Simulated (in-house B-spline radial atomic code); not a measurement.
Fm⁷⁺. Computed with a B-spline radial atomic code. Model: all-electron spherical atom, spin shells full or empty, radial basis limit, no spin-orbit coupling, Breit or QED, empty-state partial waves extrapolated as (l+1/2)^-4, RPA, G0W0 and static COHSEX of the highest shell as one setting changes (uncorrelated shells keep exact exchange).

Without the two-electron picture change, core correlation of heavy ions comes too large.

Given: element Fm; charge 7; filled core Rn; hamiltonian one-electron scalar X2C; mean-field start PBE0; highest l of empty states 9; nuclear rms radius 5.8852 fm; highest mean-field shell 5f up.

Shell: 5f 7 0 (electrons up and down).

| lowest nl shells left uncorrelated | RPA correlation energy (hartree) | G0W0 level (eV) | G0W0 minus most complete (meV) | COHSEX level (eV) | linearised minus solved G0W0 (meV) |
| --- | --- | --- | --- | --- | --- |
| 0 | -8.7455 | -121.15 | 0 | -125.82 | -58.7 |
| 1 | -8.41 | -121.15 | 0 | -125.82 | -58.7 |
| 2 | -8.1744 | -121.15 | 0.2 | -125.82 | -58.7 |
| 3 | ? | ? | ? | ? | ? |
| 4 | -7.2971 | -121.15 | 2.1 | -125.82 | -58.6 |
| 5 | -6.6489 | -121.14 | 8.2 | -125.81 | -58.5 |
| 6 | -5.5495 | -121.14 | 10.4 | -125.86 | -58.4 |
| 7 | -5.3616 | -121.14 | 14.7 | -125.85 | -58.3 |
| 8 | -4.79 | -121.12 | 30.3 | -125.81 | -58 |
| 9 | -3.7833 | -121.09 | 60.5 | -125.73 | -57.2 |
| 10 | ? | ? | ? | ? | ? |
| 11 | -2.1829 | -121.03 | 121.4 | -125.5 | -55.9 |
| 12 | -1.7225 | -121 | 152 | -125.36 | -56 |
| 13 | -0.81912 | -121.24 | -90.2 | -125.42 | -66.3 |
| 14 | -0.67805 | -121.31 | -154.2 | -125.27 | -72.8 |
| 15 | -0.22691 | -122.03 | -875 | -124.25 | -9 |

Q: What follows for lowest nl shells left uncorrelated = 10?

A: RPA correlation energy -2.326 hartree; G0W0 level -121.05 eV; G0W0 minus most complete 103.6 meV; COHSEX level -125.53 eV; linearised minus solved G0W0 -56.3 meV.

Q: What follows for lowest nl shells left uncorrelated = 3?

A: RPA correlation energy -7.5041 hartree; G0W0 level -121.15 eV; G0W0 minus most complete 0.7 meV; COHSEX level -125.82 eV; linearised minus solved G0W0 -58.6 meV.

Timing: 16 timed runs behind this needed 2.6 to 18 s of wall time each (median 10 s), on one thread of Arm Neoverse N1. The hosts were shared, so the times are rough.
